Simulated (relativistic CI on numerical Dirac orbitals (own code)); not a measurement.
**Energy levels of Pu XCIV**

Method of calculation: Dirac equation for one electron, model QED (radiative potential, 1s self-energy scaled to tabulated hydrogen-like ionisation energies) (own radial code, finite nucleus).

Configuration list: 1s, 2s, 2p, 3s, 3p, 3d, 4s, 4p, 4d, 4f, 5s, 5p, 5d, 5f, 5g, 6s, 6p, 6d. Levels of other configurations are missing.

The lowest level is 1s ²S1/2, with 100 % of that term; Hund's rules for 1s give ²S with J = 1/2, in agreement.

```tsv
No.	Configuration	Term	J	E (Ry)	%	Landé g
1	1s	²S	1/2	0.00	100	1.641
2	2p	²P°	1/2	7540.44	100	0.572
3	2s	²S	1/2	7546.71	100	1.908
4	2p	²P°	3/2	7912.69	100	1.269
5	3p	²P°	1/2	9056.15	100	0.626
6	3s	²S	1/2	9058.01	100	1.962
7	3d	²D	3/2	9166.97	100	0.770
8	3p	²P°	3/2	9167.22	100	1.305
9	3d	²D	5/2	9194.97	100	1.173
10	4p	²P°	1/2	9569.84	100	0.644
11	4s	²S	1/2	9570.60	100	1.980
12	4d	²D	3/2	9615.97	100	0.783
13	4p	²P°	3/2	9616.07	100	1.318
14	4f	²F°	5/2	9627.86	100	0.841
15	4d	²D	5/2	9627.90	100	1.185
16	4f	²F°	7/2	9633.50	100	1.128
17	5p	²P°	1/2	9800.75	100	0.652
18	5s	²S	1/2	9801.13	100	1.988
19	5d	²D	3/2	9824.05	100	0.789
20	5p	²P°	3/2	9824.10	100	1.324
21	5f	²F°	5/2	9830.15	100	0.847
22	5d	²D	5/2	9830.17	100	1.191
23	5g	²G	7/2	9833.05	100	0.879
24	5f	²F°	7/2	9833.05	100	1.134
25	5g	²G	9/2	9834.75	100	1.102
26	6p	²P°	1/2	9923.43	100	0.656
27	6s	²S	1/2	9923.65	100	1.993
28	6d	²D	3/2	9936.77	100	0.792
29	6p	²P°	3/2	9936.80	100	1.327
30	6d	²D	5/2	9940.31	100	1.194
```

Energies count from the lowest computed level; ° marks odd parity.

A run of the calculation behind this took 1.4 s of wall time on one thread (processor not recorded).
